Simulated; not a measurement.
Db10+, configuration [Rn] 5f9. All-electron calculation, scalar-relativistic Kohn-Sham, PBE, spin-polarised, spherical densities, finite nucleus; open shells are filled with parallel spins first (spin-orbit coupling, left out, can overturn this in heavy ions); Fermi nuclear charge, rms radius 5.96 fm (estimated from 0.836 A^(1/3) + 0.57 fm). Program: a radial shooting solver on a logarithmic mesh with Libxc functionals.

Normalised radial functions P(r) = r R(r), r in bohr:

```
   r/bohr * 6s up (the largest magnitude, 1.2, reaches the edge; | marks zero)
0.0006368                             | *
0.0008425                             |  *
 0.001124                             |  *
 0.001487                             |  *
 0.001983                             |   *
 0.002645                             |   *
   0.0035                             |   *
 0.004668                             |   *
 0.006225                             |  *
 0.008237                             | *
  0.01099                             |*
  0.01454                           * |
  0.01939                         *   |
  0.02586                       *     |
  0.03421                        *    |
  0.04563                           * |
  0.06086                             |   *
  0.08053                             |       *
   0.1074                             |     *
   0.1421                          *  |
   0.1895                  *          |
   0.2528                       *     |
   0.3345                             |        *
   0.4461                             |               *
   0.5903                             |*
   0.7873        *                    |
     1.05  *                          |
    1.389            *                |
    1.853                       *     |
    2.472                            *|
     3.27                             *
```

6s up: eigenvalue -240.89 eV, 5 radial nodes at r = 0.0118, 0.0505, 0.131, 0.284, 0.596 bohr, <r> = 1.03 bohr, 90 % of the charge inside 1.44 bohr.

Timing: the calculation behind this took 0.32 s of wall time on one thread (processor not recorded).
